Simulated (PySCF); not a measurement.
C (SMILES [C+]), charge +1, doublet.

Input for PySCF:
```python
from pyscf import gto, scf, mp

mol = gto.M(
    atom='''
C     0.000000    0.000000    0.000000
''',
    basis='cc-pvdz',
    charge=1,
    spin=1,
    verbose=4,
)

mf = scf.UHF(mol)
mf.kernel()

pt = mp.MP2(mf)
pt.kernel()
print('E(MP2) = %.10f' % pt.e_tot)
```

### Question
What does this run give for the SCF-reference <S^2>, SCF-reference HOMO energy, MP2 correlation energy, total energy, number of basis functions?

### Answer

```yaml
SCF-reference <S^2>: 0.755
SCF-reference HOMO energy: -24.85 eV
MP2 correlation energy: -0.0426 Eh
total_energy: -37.3321 Eh
number_of_basis_functions: 14
```

These values belong to the state on which the SCF converged, which isn't shown to be the lowest.
